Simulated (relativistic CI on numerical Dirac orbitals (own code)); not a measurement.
## Sensitivity of the levels of Pu XXIV to α

Method of calculation: Dirac-Coulomb-Breit CI, orbitals from a KLI potential per configuration, derivatives by finite differences, unscaled Slater integrals, QED left out (own radial code, finite nucleus).

CI space (outside the closed core [Kr] 4d10 4f14): 5s2 5p6 5d3, 5s2 5p6 5d2 5f, 5s2 5p5 5d4, 5s2 5p6 5d 5f2, 5s2 5p6 5d2 6s, 5s 5p6 5d4, 5s2 5p6 5d2 6p, 5s2 5p6 5d 6s2. Levels of other configurations are missing.

With x = (α/α₀)² − 1 an excitation energy changes as ω = ω₀ + qx; K = 2q/ω₀ is the relative enhancement. Terms are leading LS components, so labels can repeat.

Lowest level 5s2 5p6 5d3 4F_3/2.

| Level | ω₀ (cm⁻¹) | q (cm⁻¹) |
| --- | --- | --- |
| 5s2 5p6 5d3 4F_5/2 | 81976 | 97110 |
| 5s2 5p6 5d3 4P_3/2 | 93431 | 94260 |
| 5s2 5p6 5d3 2G_7/2 | 102475 | 100200 |
| 5s2 5p6 5d3 4P_1/2 | 103269 | 95900 |
| 5s2 5p6 5d3 2H_9/2 | 105105 | 96480 |
| 5s2 5p6 5d3 4P_5/2 | 144436 | 106700 |
| 5s2 5p6 5d3 4F_7/2 | 182521 | 191700 |
| 5s2 5p6 5d3 4F_9/2 | 192166 | 195200 |
| 5s2 5p6 5d3 4P_3/2 | 198188 | 193900 |
| 5s2 5p6 5d3 2P_1/2 | 203848 | 194100 |
| 5s2 5p6 5d3 2D_5/2 | 208514 | 187600 |
| 5s2 5p6 5d3 2H_11/2 | 212768 | 194100 |
| 5s2 5p6 5d3 2D_5/2 | 223044 | 198000 |
| 5s2 5p6 5d3 2F_7/2 | 227135 | 192600 |
| 5s2 5p6 5d3 2D_3/2 | 259464 | 202300 |
| 5s2 5p6 5d3 2G_9/2 | 290770 | 291700 |
| 5s2 5p6 5d3 2D_3/2 | 315239 | 285100 |
| 5s2 5p6 5d3 2D_5/2 | 334631 | 286900 |
| 5s2 5p5 5d4 4P°_3/2 | 843690 | 48890 |
| 5s2 5p5 5d4 6D°_5/2 | 907468 | 147100 |
| 5s2 5p5 5d4 6D°_7/2 | 925540 | 155600 |
| 5s2 5p5 5d4 4P°_1/2 | 926889 | 148200 |
| 5s2 5p5 5d4 4F°_9/2 | 930178 | 149300 |

At this charge energies of transitions that change n are usually good to better than 1 %, and those within a shell (Δn = 0) to a few per cent. Terms inside the open d or f shell come out too wide with unscaled integrals, by 10 to 20 % near the neutral atom and by less at high charge.

Problem. Which transition from the lowest level has the largest |K|?

Solution. 5s2 5p6 5d3 4F_5/2 at 81976 cm⁻¹, K = 2.37.
